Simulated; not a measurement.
Results of a calculation; reference values are marked as such.
At2+, configuration [Hg] 6p3.

Code: a radial shooting solver on a logarithmic mesh with Libxc functionals. Model: Dirac Kohn-Sham, PBEsol, spin-unpolarised, spherical densities, finite nucleus; open shells fill j = l - 1/2 first; Fermi nuclear charge, rms radius 5.5391 fm.

Energy parts (hartree):
total: -22912.6124
kinetic: 27010.1320
electron-nucleus: -58215.3076
Hartree: 8701.5660
exchange-correlation: -409.0028

Orbitals (lengths in bohr, moments of r in powers of bohr):
1s1/2: occ. 2; eigenvalue (hartree) -3515.356; <r> 0.01530
2s1/2: occ. 2; eigenvalue (hartree) -637.3172; <r> 0.06361
2p1/2: occ. 2; eigenvalue (hartree) -613.3029; <r> 0.05197
2p3/2: occ. 4; eigenvalue (hartree) -517.8164; <r> 0.06126
3s1/2: occ. 2; eigenvalue (hartree) -155.9780; <r> 0.1654
3p1/2: occ. 2; eigenvalue (hartree) -145.0148; <r> 0.1560
3p3/2: occ. 4; eigenvalue (hartree) -123.4920; <r> 0.1729
3d3/2: occ. 4; eigenvalue (hartree) -105.4994; <r> 0.1498
3d5/2: occ. 6; eigenvalue (hartree) -100.9714; <r> 0.1549
4s1/2: occ. 2; eigenvalue (hartree) -37.22952; <r> 0.3633
4p1/2: occ. 2; eigenvalue (hartree) -32.40555; <r> 0.3633
4p3/2: occ. 4; eigenvalue (hartree) -27.02699; <r> 0.3984
4d3/2: occ. 4; eigenvalue (hartree) -19.17191; <r> 0.4001
4d5/2: occ. 6; eigenvalue (hartree) -18.16865; <r> 0.4111
4f5/2: occ. 6; eigenvalue (hartree) -7.92887; <r> 0.4149
4f7/2: occ. 8; eigenvalue (hartree) -7.69015; <r> 0.4208
5s1/2: occ. 2; eigenvalue (hartree) -7.49456; <r> 0.7893
5p1/2: occ. 2; eigenvalue (hartree) -5.76680; <r> 0.8345
5p3/2: occ. 4; eigenvalue (hartree) -4.66757; <r> 0.9203
5d3/2: occ. 4; eigenvalue (hartree) -2.20526; <r> 1.100
5d5/2: occ. 6; eigenvalue (hartree) -2.06050; <r> 1.136
6s1/2: occ. 2; eigenvalue (hartree) -1.34617; <r> 1.893
6p1/2: occ. 2; eigenvalue (hartree) -0.93486; <r> 2.187
6p3/2: occ. 1; eigenvalue (hartree) -0.79696; <r> 2.435

The highest occupied level is 6p3/2 at -21.686 eV. The electron density at the nucleus is 3.499e+06 e/bohr^3. The density falls to 0.001 e/bohr^3 at r = 3.96 bohr. Summed over all electrons, <r^2> = 53.36 bohr^2, which gives a Langevin (diamagnetic) susceptibility term of -42.3 x 10^-6 cm^3/mol.

Timing: the run behind this needed 0.19 s of wall time on one thread (processor not recorded).
